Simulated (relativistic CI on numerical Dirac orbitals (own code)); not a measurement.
Calculated at this level of theory: Dirac-Coulomb-Breit CI, orbitals from a KLI potential per configuration, model QED (radiative potential, 1s self-energy scaled to tabulated hydrogen-like ionisation energies), unscaled Slater integrals (own radial code, finite nucleus).

The strongest absorption lines from the ground level of an ion, among the configurations computed and to levels below about 249 eV (vacuum wavelength in nm, gf): 5.3747 (0.037), 5.4307 (0.099), 5.4415 (7.6), 5.9272 (0.054), 6.1322 (0.046), 7.0128 (0.62).

Problem. Which ion is it?
A. Hs³⁶⁺
B. Db³³⁺
C. No³⁰⁺
D. Db³⁵⁺

Solution. B. Db³³⁺ has 72 electrons and the ground level 5s2 5p6 5d4 3P_0; the strongest line goes to 5s2 5p6 5d3 5f 3D°_1. The pattern of lines fixes the number of electrons, and along that sequence the line energies rise steadily with the charge (about as its square where n changes within one kind of shell, about linearly where n is kept but much faster in heavy ions where fine structure, which grows about as Z⁴, sets the gap, and irregularly where shells cross), which fixes Z. Configurations outside the model, such as inner-shell arrays, can give stronger lines. At this charge energies of transitions that change n are usually good to better than 1 %, and those within a shell (Δn = 0) to a few per cent. Terms inside the open d or f shell come out 10 to 20 % too wide with unscaled integrals.

LS names give the leading component of a level, which can be under half, so a name can repeat, a term be missing and a line seem to break the LS rules.

Time and hardware: the calculation behind this took 2.8 s of wall time on one thread of Intel Xeon Platinum 8375C (Ice Lake). The host was shared with other jobs, which can slow a run.
